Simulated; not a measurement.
All-electron atom: the einsteinium ion Es3+ in [Rn] 5f10. All-electron calculation, Dirac Kohn-Sham, LDA (Slater exchange, Perdew-Wang correlation), spin-unpolarised, spherical densities, point nucleus; open shells fill j = l - 1/2 first. Program: a radial shooting solver on a logarithmic mesh with Libxc functionals.

Radial electron density D(r) = 4 pi r^2 rho(r):

```
   r/bohr * D(r) (the largest magnitude, 195, reaches the edge; | marks zero)
 0.001905 |                   *
 0.002561 |                          *
 0.003415 |                                 *
 0.004592 |                                       *
 0.006173 |                                            *
 0.008234 |                                            *
  0.01107 |                                          *
  0.01488 |                                       *
  0.01985 |                                        *
  0.02669 |                                                *
  0.03588 |                                                      *
  0.04786 |                                                   *
  0.06434 |                                            *
  0.08651 |                                                 *
   0.1154 |                                                     *
   0.1551 |                                       *
   0.2086 |                                    *
   0.2782 |                                       *
    0.374 |                       *
   0.5028 |              *
   0.6707 |            *
   0.9017 |        *
    1.212 |    *
    1.617 |  *
    2.174 |*
    2.923 *
    3.898 *
    5.241 *
```

D(r) has 4 maxima, at r = 0.00760, 0.0376, 0.107, 0.259 bohr, and minima at 0.0163, 0.0664, 0.186 bohr, inside which lie 2.12, 10.81, 30.28 electrons.

The calculation behind this took 0.3 s on one thread (processor not recorded).
